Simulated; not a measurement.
One start relaxed at several levels (unnamed code in def2-TZVP; the program runs unrestricted): [N-methylmethanimine]+, multiplicity 2.

```xyz
8

C      1.0010    -0.1865     0.0877
N     -0.0870     0.6911     0.2541
C     -1.2911     0.2982    -0.0501
H      1.7159     0.3522    -0.5531
H      1.4911    -0.3568     1.0309
H      0.7472    -1.1132    -0.3884
H     -1.4605    -0.6655    -0.5138
H     -2.1167     0.9804     0.1326
```
Charge +1, spin multiplicity 2.

Bonds are judged by distance (1.2 times the sum of covalent radii, 1.32 for bridging hydrogen, 1.5 where pieces are held stiffly; atoms across a flat four-ring of two O, N, S or halogen bridges, and doubly bridged s-block atoms, are not joined).

The multiplicity alone is fixed; the levels may sit in different spatial states.

| level | first stationary point | lowering from it (kcal/mol) | final structure | point group | C–N bonds (Å) | C–H bonds (Å) | lowest mode (cm⁻¹) | rough cost (core-s, shared machine) |
|---|---|---|---|---|---|---|---|---|
| r2SCAN | minimum | 0.0 | same bonds, bent, 157° | Cs | 1.232 to 1.399 | 1.093 to 1.104 | 145 | 200 |
| B3LYP (VWN5) | minimum | 0.0 | same bonds, bent, 157° | Cs | 1.231 to 1.408 | 1.092 to 1.103 | 138 | 100 |
| PBE0 | minimum | 0.0 | same bonds, bent, 157° | Cs | 1.229 to 1.398 | 1.093 to 1.104 | 143 | 100 |

No other multiplicity that converged ends lower. At the end point <S²> = 0.76.
